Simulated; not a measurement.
Harmonic frequencies (cm⁻¹) at PBE0-D4/def2-TZVP from the program: 69, 146, 186, 244, 286, 322, 351, 383, 463, 542, 561, 570, 649, 697, 789, 832, 903, 959, 1217, 1886, 1910, 2219, 2255, 2663.

Each molecule was computed in one conformer, which needn't be the lowest.

**Question.** Which molecule is it?
A. `OC1=NCN1`
B. `[CH3][Zn][CH](F)S`
C. `B[SiH](F)[S][InH2]`
D. `C[NH][AlH][OH]`

**Answer.** C.

Wall times of runs on species here: PBE0-D4/def2-TZVP vibrational analysis (4 runs), 2.1 to 3.6 min each. They ran on 2 to 4 threads of various Arm Neoverse and Intel Xeon processors. Shared hosts; development build.
